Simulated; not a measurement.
Initial-state core-level shifts of neutral roentgenium when its valence configuration changes from [Rn] 5f14 6d10 7s1. Calculated with a radial shooting solver on a logarithmic mesh with Libxc functionals: scalar-relativistic Kohn-Sham, LDA (Slater exchange, Perdew-Wang correlation), spin-unpolarised, spherical densities, finite nucleus; Fermi nuclear charge, rms radius 6.05 fm (estimated from 0.836 A^(1/3) + 0.57 fm). Shifts are changes of the shell-averaged eigenvalues in eV (positive: less bound); the change of the density at the nucleus, which sets a Mossbauer isomer shift, is in e/bohr^3, on a base of 3.678e+07.

valence,1s,2p,3s,4p,density at nucleus
5f14 6d9 7s2,-1.594,-1.696,-1.672,-1.654,+1559
5f13.5 6d10 7s1.5,-4.804,-5.091,-5.476,-5.272,+1136
5f13 6d10 7s2,-9.753,-10.336,-11.116,-10.693,+2344
5f14 6d8 7s2 7p1,-5.951,-6.117,-6.074,-6.043,+1911
5f13 6d10 7s1 7p1,-12.417,-12.947,-13.740,-13.328,+911
5f14 6d8 7p3,-10.322,-10.395,-10.374,-10.359,-1355
5f14 6d10 7p1,-2.541,-2.485,-2.499,-2.510,-1412
5f13 6d10 7p2,-14.693,-15.170,-15.977,-15.575,-713
5f14 6d8 7s1 7p2,-8.225,-8.344,-8.312,-8.290,+363

Timing: 10 timed runs behind this took 0.24 to 0.28 s of wall time each (median 0.26 s), on one thread (processor not recorded).
